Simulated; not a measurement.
`OCC[SiH3]` and `O[SiH2]CC[SiH3]` differ in one atom or group.

PBE0-D4/def2-TZVP geometries, multiplicity 1. Each molecule was computed in one conformer, which needn't be the lowest.

```
                                          property  `OCC[SiH3]`
size of the dipole moment (ωB97M-V/def2-TZVPP) / D         1.28
    zero-point energy (PBE0-D4/def2-TZVP) / kJ/mol        249.6
               HOMO energy (B3LYP/def2-TZVPP) / eV        -7.70
                HOMO energy (PBE0/def2-TZVPP) / eV        -7.94
                LUMO energy (PBE0/def2-TZVPP) / eV         0.68
                 LUMO energy (PBE/def2-TZVPP) / eV        -0.14
```

What does the change do to each property? (An estimate is asked.)

The calculation gave: 
| property | `O[SiH2]CC[SiH3]` | shift |
| --- | --- | --- |
| size of the dipole moment (ωB97M-V/def2-TZVPP) / D | 1.84 | 0.56 |
| zero-point energy (PBE0-D4/def2-TZVP) / kJ/mol | 293.2 | 43.6 |
| HOMO energy (B3LYP/def2-TZVPP) / eV | -7.88 | -0.18 |
| HOMO energy (PBE0/def2-TZVPP) / eV | -8.07 | -0.13 |
| LUMO energy (PBE0/def2-TZVPP) / eV | 0.23 | -0.45 |
| LUMO energy (PBE/def2-TZVPP) / eV | -0.62 | -0.48 |

With PBE0 the HOMO falls by 0.13 eV and the LUMO falls by 0.45 eV, so the gap narrows by about 0.32 eV. PBE moves the HOMO by -0.45 eV and ωB97M-V by 0.07 eV. The zero-point energy changes by 43.6 kJ/mol with +9 modes. Dipoles are sizes alone; their direction can turn.

Positive LUMOs are unbound, so they and the gaps depend on the basis.

B3LYP here is the variant with VWN-RPA as its local correlation; programs differ in this.

Wall-clock times of runs on species here (12 to 15 atoms): PBE0-D4/def2-TZVPP single point (2 runs), 2 to 2.8 s each on 2 to 4 threads, plus one NVIDIA H100 GPU for one of the runs; PBE0-D4/def2-TZVP vibrational analysis (2 runs), 92 s to 2.1 min each on 2 to 4 threads, plus one NVIDIA H100 GPU for one of the runs. They ran on AMD EPYC 7R13 or Arm Neoverse V2. The hosts and some GPUs were shared with other jobs. The program was a development build.
